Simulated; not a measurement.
Results of a calculation; reference values are marked as such.
Coulomb parameter of the 5f shell of the californium ion Cf2+ in the model configuration [Rn] 5f8.5 6d1.5, as a second difference U = [E(n + 1) + E(n - 1) - 2 E(n)] / (1)^2 with all orbitals relaxed. "Bare": the charge of the atom changes with n. "Screened": the 6d shell takes up the change at fixed total charge, which measures U(5f,5f) + U(6d,6d) - 2 U(5f,6d). Code: a radial shooting solver on a logarithmic mesh with Libxc functionals. Model: scalar-relativistic Kohn-Sham, BLYP, spin-unpolarised, spherical densities, point nucleus.

\begin{tabular}{lrr}
case & configuration & E - E(n) (eV) \\ \hline
start & [Rn] 5f8.5 6d1.5 & 0.000 \\
bare +1 & [Rn] 5f9.5 6d1.5 & -17.870 \\
bare -1 & [Rn] 5f7.5 6d1.5 & 31.916 \\
screened +1 & [Rn] 5f9.5 6d0.5 & -7.817 \\
screened -1 & [Rn] 5f7.5 6d2.5 & 10.847 \\
\end{tabular}

U(bare) = 14.046 eV, U(screened by 6d) = 3.030 eV, against the Slater integral F0(5f,5f) = 22.195 eV with frozen orbitals.

Cost: 5 timed runs behind this needed 0.29 to 0.32 s of wall time each (median 0.31 s), on one thread (processor not recorded).
